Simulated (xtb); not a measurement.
xtb input (GFN1-xTB):

```bash
xtb mol.xyz --gfn 1 --opt tight --chrg 0 --uhf 1
```
mol.xyz:
```
3

Y      0.43108502     0.38027413     0.42859133
Br    -0.41451380     1.62204549    -1.69060094
Br    -0.06583808    -2.04577952     1.21302774
```

From its output:

```
[ERROR] Program stopped due to fatal error
-5- Geometry optimization failed
-4- xtb_geoopt: Trying to recover from failed geometry optimization
-3- xtb_geoopt: Geometry optimization did not converge
-2- optimizer_ancopt: Could not relax/optimize structure
-1- optimizer_relax: |grad| > 500, something is totally wrong!
########################################################################
```

The run did not converge; its last values are not results.
